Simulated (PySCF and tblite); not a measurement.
Results of a calculation; reference values are marked as such.
Stationary points of C4H6F2S at B3LYP-D3(BJ)/def2-SVP, in Å:

Structure A

```
 1 F    -0.826    0.898    1.461
 2 C    -0.716    0.670    0.115
 3 F    -1.421    1.657   -0.504
 4 C     0.753    0.695   -0.273
 5 C     1.347   -0.592    0.284
 6 S     0.085   -1.911   -0.035
 7 C    -1.294   -0.705   -0.214
 8 H     1.233    1.600    0.130
 9 H     0.815    0.717   -1.371
10 H     1.520   -0.509    1.367
11 H     2.287   -0.879   -0.207
12 H    -1.671   -0.703   -1.246
13 H    -2.118   -0.937    0.475
```

Structure B

```
 1 F    -1.157    1.148    1.290
 2 C    -0.774    0.701    0.058
 3 F    -1.370    1.529   -0.850
 4 C     0.755    0.752   -0.065
 5 C     1.341   -0.660    0.140
 6 S    -0.020   -1.756    0.741
 7 C    -1.254   -0.734   -0.130
 8 H     1.128    1.464    0.684
 9 H     1.006    1.143   -1.061
10 H     2.144   -0.684    0.888
11 H     1.742   -1.064   -0.802
12 H    -1.292   -0.968   -1.205
13 H    -2.250   -0.872    0.311
```

The path came from a restrained scan, a climbing-image band and a saddle search at GFN2-xTB; energies are CAM-B3LYP/pcSseg-1 + D3(BJ)//B3LYP-D3(BJ)/def2-SVP, thermal terms GFN2-xTB.

Which structure is a saddle point, and along which motion?

B: one imaginary mode (98i cm⁻¹ at GFN2-xTB, mostly on C5, H10, H11), along the inversion of the 5-membered ring (2–4–5–6–7).

Give their symmetry and energies above the lowest.

A C1, 0.0 kcal/mol; B C1, 2.3 kcal/mol.

The run behind this (13 atoms in its input) needed 3.3 min of wall time on one thread of Intel Xeon Platinum 8488C, with a peak memory of 0.8 GiB. The host was shared, so the time is rough.
